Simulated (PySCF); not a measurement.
Calculated molecular-ion clusters (M+•, centroid m/z and relative intensity) of several compounds:

1. 118.9591 (100.0), 119.9612 (4.4), 120.9560 (36.6), 121.9582 (1.6), 122.9521 (1.5)
2. 147.0808 (100.0), 148.0838 (7.1), 149.0860 (0.4)
3. 165.9737 (100.0), 166.9771 (3.3), 167.9741 (74.8), 168.9775 (2.5)
4. 116.0037 (100.0), 117.0041 (8.1), 118.0015 (3.9)

Lines and terms under 0.3 % are left out. Candidates, as SMILES:
A. `n1ccsc1Cl`
B. `O[SiH2]c1ncon1`
C. `C[C@@H]1CC[P@@]1(=O)N(C)C`
D. `[H][Sb]([H])[CH](C)C`

Question: Match clusters and compounds, and give each formula.

Answer: 
1 = A, C3H2ClNS, monoisotopic mass of the neutral 118.9596 u; relative to that species, one 13C gives 3.2 % at +1, one 33S gives 0.8 % at +1, one 15N gives 0.4 % at +1, one 37Cl gives 32.0 % at +2 and one 34S gives 4.5 % at +2.
2 = C, C6H14NOP, monoisotopic mass of the neutral 147.0813 u; relative to that species, one 13C gives 6.5 % at +1 and one 15N gives 0.4 % at +1.
3 = D, C3H9Sb, monoisotopic mass of the neutral 165.9742 u; relative to that species, one 13C gives 3.2 % at +1 and one 123Sb gives 74.8 % at +2.
4 = B, C2H4N2O2Si, monoisotopic mass of the neutral 116.0042 u; relative to that species, one 29Si gives 5.1 % at +1, one 13C gives 2.2 % at +1, one 15N gives 0.7 % at +1, one 30Si gives 3.3 % at +2 and one 18O gives 0.4 % at +2.

Question: What is the mean mass of the whole cluster 4, and how does it compare with the molar mass?

Answer: 116.150 u over all lines, faint ones too (the ion lacks one electron, 0.0005 u); standard atomic weights give 116.151 g/mol for C2H4N2O2Si.

Question: Give the exact less the nominal mass of each, in mDa.

Answer: C3H2ClNS -40.4, C2H4N2O2Si +4.2, C6H14NOP +81.3, C3H9Sb -25.8 (neutral, monoisotopic).

Abundances used (%; other tables differ somewhat): 35Cl 75.78, 37Cl 24.22; 12C 98.93, 13C 1.07; 14N 99.632, 15N 0.368; 32S 94.93, 33S 0.76, 34S 4.29, 36S 0.02; 1H 99.9885, 2H 0.0115; 16O 99.757, 17O 0.038, 18O 0.205; 121Sb 57.21, 123Sb 42.79; 28Si 92.2297, 29Si 4.6832, 30Si 3.0872.

A cluster can't tell isomers apart.

Run times: 4 timed runs behind this (inputs of 8 to 23 atoms) took 8 s to 2.4 min of wall time each, on one thread of Arm Neoverse V1 or Arm Neoverse V2 (where recorded). Some hosts were shared with other jobs, which can slow a run.
